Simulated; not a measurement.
Values are calculated unless marked as measured or tabulated.
Kinetic energies: the exact non-interacting value of the Kohn-Sham orbitals and orbital-free approximations, in hartree. Species: Os3+ [Xe] 4f14 5d5; Mc [Rn] 5f14 6d10 7s2 7p3; N3+ [He] 2s2; Tc2+ [Kr] 4d5. Level of theory: non-relativistic Kohn-Sham, exchange-only PBE, spin-polarised, spherical densities, point nucleus (a radial shooting solver on a logarithmic mesh with Libxc functionals). Every spin shell is full or empty, so the densities are truly spherical. Functionals are evaluated on that one density, not self-consistently.

functional         Os3+       Mc      N3+     Tc2+
exact           16288.0  43581.9  51.0319  4203.51
Thomas-Fermi      15519    41794   45.622   3971.0
von Weizsacker   5871.6    13650   45.870   1837.6
TF + vW           21391    55444   91.492   5808.6
TF + vW/9         16171    43311   50.719   4175.2
TF + vW/5         16693    44524   54.796   4338.5
LC94              16287    43598   50.733   4206.8
Perdew 92         16173    43313   50.729   4175.6
LKT               18929    49636   77.095   5059.8
Ernzerhof         16207    43386   51.718   4188.1

Cost: 4 timed runs behind this took 0.13 to 0.56 s of wall time each, on one thread (processor not recorded).
